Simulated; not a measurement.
A made-up structure of C2H5NSi, closed shell:

C1  (0.031, 0.606, -2.344)
C2  (0.213, 0.461, -1.159)
Si3  (0.471, 0.225, 0.644)
N4  (-0.620, -0.854, 1.404)
H5  (-0.128, 0.735, -3.390)
H6  (0.322, 1.556, 1.278)
H7  (0.062, -1.527, 1.753)
H8  (-0.551, -1.842, 1.219)
H9  (-1.582, -0.581, 1.530)
(Å)

It is relaxed with PBE-D4/def2-SVP and then PBE0-D4/def2-TZVP. Atoms count as bonded within 1.22 times the sum of their covalent radii (H–H: 0.88 Å). The end point is not checked to be a true minimum.

(1) Does its bonding change? (A judgement: the text doesn't fix the answer.)

## Answers

(1) The calculation gives: Yes. Formed: none; broken: H7–H8.

Where it ends: The first stage lowers the energy by 4.60 eV in 11 steps. It ends as C₂H₅NSi ([CH][C][SiH][NH3]):
C1  (-0.152, 0.525, -2.129)
C2  (0.259, 0.462, -0.990)
Si3  (1.058, 0.232, 0.683)
N4  (-0.495, -0.950, 1.225)
H5  (-0.506, 0.598, -3.132)
H6  (0.349, 1.405, 1.348)
H7  (-0.505, -1.112, 2.227)
H8  (-0.411, -1.847, 0.759)
H9  (-1.377, -0.532, 0.946)
(Å)

Labels in which every atom is bracketed show which atoms are joined, not bond orders.

For scale, one of the runs: PBE0-D4/def2-TZVP relaxation, 160 basis functions, launched by `dft run in.yaml --threads 2 --pin off --events-out ev --progress --plain --max-ram 4352MiB`. The run took about 26 s on 2 CPU threads of an Arm Neoverse V1 (shared host).
